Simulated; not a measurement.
Reactions of `[OH][Al]([OH])[SH]`.

Computed with an electronic-structure code on PBE0-D4/def2-TZVP structures; ΔE is electronic, products minus reactants. CBS: MP2 limit from def2 TZ/QZ plus the TZ coupled-cluster correction, frozen cores. This one scheme is used for every species. DFT in def2-TZVPP. No spin–orbit coupling; open shells (•) take unrestricted orbitals. Each species was taken in one conformer, which may not be the lowest.

```
                                                        reaction  PBE-D4 (eV)  HF/CBS(def2) (eV)  CCSD(T)/CBS(def2) (eV)
                `[OH][Al]([OH])[SH]` → `[OH][Al][OH]`• + `[SH]`•         4.09               3.09                    4.26
`[OH][Al]([OH])[SH]` + silanol → `[OH][Al]([OH])[O][SiH3]` + H₂S        -0.38              -0.67                   -0.51
         `[OH][Al]([OH])[SH]` + H₂S → `[OH][Al]([SH])[SH]` + H₂O         0.15               0.34                    0.20
     `[OH][Al]([OH])[SH]` + CH₃NH₂ → `C[NH][Al]([OH])[SH]` + H₂O         0.45               0.59                    0.46
`[OH][Al]([OH])[SH]` + silanol → `[OH][Al]([SH])[O][SiH3]` + H₂O        -0.23              -0.34                   -0.30
        `[OH][Al]([OH])[SH]` + NH₃ → `[NH2][Al]([OH])[SH]` + H₂O         0.47               0.51                    0.46
```

Largest T1 diagnostic: 0.016, for `[OH][Al][OH]`•.

Wall-clock times of runs on species here (2 to 11 atoms): PBE-D4/def2-TZVPP single point (13 runs), 0.2 to 5.5 s each; PBE0-D4/def2-TZVP vibrational analysis (11 runs), 0.8 s to 10 min each. They ran on 2 to 4 threads of AMD EPYC 7R13 or Arm Neoverse V1 (where recorded). Some hosts were shared, and the program was a development build.
